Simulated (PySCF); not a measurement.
Isomers of CH4S4. All species are isolated molecules in the gas phase. One relaxed conformer stands for each flexible species; it need not be the lowest. Strings in code marks are SMILES. All members: neutral, multiplicity 1. Level: PBE0-D3(BJ)/def2-TZVP (PySCF), beside PBE-D3(BJ)/def2-TZVP // PBE0-D3(BJ)/def2-TZVP (PySCF) at the same geometries.  Orbital energies are measured against the vacuum level.

```json
[
 {"species": "`SCSSS`", "LUMO, PBE (eV)": "-2.18", "LUMO, PBE0-D3(BJ) (eV)": "-1.24"},
 {"species": "`CSSSS`", "LUMO, PBE (eV)": "-2.17", "LUMO, PBE0-D3(BJ) (eV)": "-1.27"},
 {"species": "`SC(S)(S)S`", "LUMO, PBE (eV)": "-2.15", "LUMO, PBE0-D3(BJ) (eV)": "withheld"},
 {"species": "`SSC(S)S`", "LUMO, PBE (eV)": "-1.97", "LUMO, PBE0-D3(BJ) (eV)": "-0.98"},
 {"species": "`SSCSS`", "LUMO, PBE (eV)": "-1.89", "LUMO, PBE0-D3(BJ) (eV)": "-0.90"}
]
```

Problem. Fit y = a + b·x, y being the LUMO at the first level, to the 4 complete rows by least squares, with x = the PBE value in eV. Give a, b and the rms residual, and predict the withheld value.

Solution. Means of the 4 rows: x̄ = -2.0525, ȳ = -1.0975 eV. Σ(x − x̄)² = 0.063275 and Σ(x − x̄)(y − ȳ) = 0.080225, so b = 1.268 and a = ȳ − b·x̄ = 1.505 eV. The rms residual is 0.017 eV. At x = -2.15 the line gives -1.22 eV. The run for `SC(S)(S)S` gave -1.20 eV, so the line is off by 0.02 eV, within twice the rms residual.

Codes: PySCF.
